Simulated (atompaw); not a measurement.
Pseudopotential generation for Pr (Z = 59): PAW (atompaw), PBE, scalar-relativistic.

```
Element                 : Pr
Generator               : atompaw 4.2.0.5
Type                    : PAW
Functional              : PBE
Relativity              : scalar-relativistic
Frozen core             : [Kr] 4d10
Valence charge          : 13
Reference configuration : 4f3 5s2 5p6 5d0 6s2 6p0
Partial waves           : 5s (bound): rc 2.46 bohr; 6s (bound): rc 2.90 bohr; 5p (bound): rc 2.30 bohr; 6p (bound, empty): rc 3.00 bohr; 5d (bound, empty): rc 3.00 bohr; 5d channel at 0.55 Ry: rc 3.00 bohr; 4f (bound): rc 1.60 bohr; 4f channel at 2.7 Ry: rc 1.60 bohr
Local potential         : bessel scheme, radius 2.45 bohr
Core correction         : smooth core density matched at 2.30 bohr
Augmentation charge     : besselshape compensation charge, radius 2.60 bohr; PAW radius 3.00 bohr; waves and projectors: custom polynom vanderbiltortho
```

All-electron outer shells of the reference configuration (PBE, scalar-relativistic, ld1.x):

```tsv
shell	level (eV)	outermost node (bohr)	outermost maximum (bohr)
4p	-215.23	0.32	0.60
4d	-110.50	0.30	0.64
5s	-39.03	0.74	1.35
5p	-21.47	0.79	1.53
6s	-3.46	1.81	3.85
5d	-2.02	0.91	2.28
4f	-1.25	–	0.69
6p	-1.24	2.18	5.13
```

Calculated quality:

```
Cutoffs needed                                           : 60 Ry and 90 Ry (the cutoffs (Ry, on a coarse ladder) from which the occupation-weighted sum of valence levels, in a spherical-Bessel basis at the reference potential, stays within 10 and 1 mRy of its value at 400 Ry)
Ghost test                                               : no extra level below or beside the all-electron valence levels (s, p, d, f tested) (spherical-Bessel basis up to 400 Ry, 20 bohr box)
Lowest eigenvalue of the overlap operator                : 0.62 (p channel)
Overlap eigenvalues printed by atompaw (projector basis) : 0.0391, 0.478, 0.697, 0.873, 29.2, 30.4, 256, 701
Share of each valence orbital outside the PAW sphere     : 5s 1 %, 6s 85 %, 5p 4 %, 6p 96 %, 5d 49 %, 4f 4 %
```

Generation and tests took about 70 s on one core of a shared server CPU.
